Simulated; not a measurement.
The numbers below are computed, except where a source is named.
Species: the nobelium ion No2+. Configuration: [Rn] 5f14.

Code: a radial shooting solver on a logarithmic mesh with Libxc functionals. Model: scalar-relativistic Kohn-Sham, RPBE, spin-unpolarised, spherical densities, finite nucleus; Fermi nuclear charge, rms radius 5.9 fm (estimated from 0.836 A^(1/3) + 0.57 fm).

Energy parts (hartree):
| part | energy |
|---|---|
| total | -36541.8875 |
| kinetic | 45158.2235 |
| electron-nucleus | -94482.4640 |
| Hartree | 13354.5816 |
| exchange-correlation | -572.2285 |

Orbitals (lengths in bohr, moments of r in powers of bohr; <r^-3> diverges for s and p1/2; r(max) is where P^2 peaks):
orbital,occ.,eigenvalue (hartree),<r^-3>,<r^4>,r(max)
1s,2,-5510.826,-,1.106e-07,0.006633
2s,2,-1074.138,-,0.00001431,0.04084
2p,6,-855.1751,74710,0.00001473,0.03613
3s,2,-280.1196,-,0.0005037,0.1166
3p,6,-220.7164,18890,0.0006587,0.1221
3d,10,-177.2204,1885,0.0005177,0.1004
4s,2,-75.74944,-,0.009676,0.2584
4p,6,-56.43304,5241,0.01430,0.2815
4d,10,-39.85208,486.3,0.01750,0.2839
4f,14,-23.30092,112.7,0.01737,0.2421
5s,2,-17.89162,-,0.1544,0.5237
5p,6,-11.66528,1373,0.2666,0.5885
5d,10,-5.93919,107.4,0.5101,0.6544
6s,2,-2.89569,-,3.834,1.097
6p,6,-1.49506,196.3,11.26,1.351
5f,14,-0.76724,13.18,4.184,0.7846

The highest occupied level is 5f at -20.878 eV. For comparison, the ionisation energy in NIST's Atomic Spectra Database is 25.8 eV (semi-empirical). In exact Kohn-Sham theory the highest level is minus the ionisation energy, but local and semilocal functionals leave it too shallow, through self-interaction and a potential that decays too fast; potentials with the right tail come closer.

Beside tabulated values, note that scalar-relativistic runs lack spin-orbit coupling.

Timing: the calculation behind this took 0.23 s on one thread (processor not recorded).
